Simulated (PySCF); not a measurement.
These compounds are isomers of formula C8H16.

A. diisobutylene (SMILES C=C(C)CC(C)(C)C)
B. SMILES CC(C(=C(C)C)C)C
C. SMILES C[C@H]1CC[C@H](C)CC1

Spectrum 1. ¹H NMR (300 MHz, computed): δ 2.86 (sept, 1H), 1.74 (s, 3H), 1.71 (s, 3H), 1.64 (s, 3H), 0.93 (d, 6H). ¹³C{¹H} NMR (computed): δ 140.5 (C), 131.0 (C), 32.4 (CH), 22.0 (CH3), 21.7 (CH3), 20.5 (CH3), 13.6 (CH3).

Spectrum 2. ¹H NMR (300 MHz, computed): δ 5.34 (br s, 1H), 4.90 (br s, 1H), 1.83 (s, 3H), 1.76 (s, 2H), 0.91 (s, 9H). ¹³C{¹H} NMR (computed): δ 153.0 (C), 122.3 (CH2), 51.9 (CH2), 31.8 (C), 31.1 (CH3), 28.8 (CH3).

Spectrum 3. ¹H NMR (300 MHz, computed): δ 1.52 (m, 4H), 0.96 (m, 2H), 0.90 (m, 6H), 0.78 (m, 4H). ¹³C{¹H} NMR (computed): δ 37.1 (CH2), 34.0 (CH), 24.4 (CH3).

[PySCF: coordinates at the PBE0-D3(BJ)/def2-SVP level; PBE0/pcSseg-1 with gauge-including orbitals; single conformer; averaged over atoms made equivalent by symmetry, fast rotation or ring inversion; non-relativistic; gas phase]

Chemical shifts δ = σref − σ; ¹H (σ = 31.27 ppm) and ¹³C (σ = 184.41 ppm) vs TMS, all at this level. Where no couplings were computed, multiplicities follow the n + 1 count of equivalent neighbours, and m marks all less simple cases (inequivalent or close neighbours, rings, F or P nearby). Shifts are as computed. Against solution values, carbons near 30 ppm lie about +2 ppm off and those near 130 ppm about +5 ppm. Of 1211 compounds with measured shifts, 218 miss one by over three times the rms of a fit or turn the order of signals round; such compounds aren't used in these exercises.

Which spectrum belongs to which compound?

Results:

1–B, 2–A, 3–C.

- Spectrum 1 (B): 7 ¹³C signals; δC 140.5 is a fully substituted alkene carbon; δC 131.0 is a fully substituted alkene carbon.
- Spectrum 2 (A): 6 ¹³C signals; δC 153.0 is a fully substituted alkene carbon; δC 122.3 is a terminal =CH2 carbon.
- Spectrum 3 (C): 3 ¹³C signals; δC 37.1 is an sp3 CH2 in a ring; δC 34.0 is an sp3 CH in a ring.

Time and hardware: 3 timed runs behind this (PBE0/pcSseg-1 NMR shielding; inputs of 24 atoms) took 32 to 44 s of wall time each, on one thread (processor not recorded).
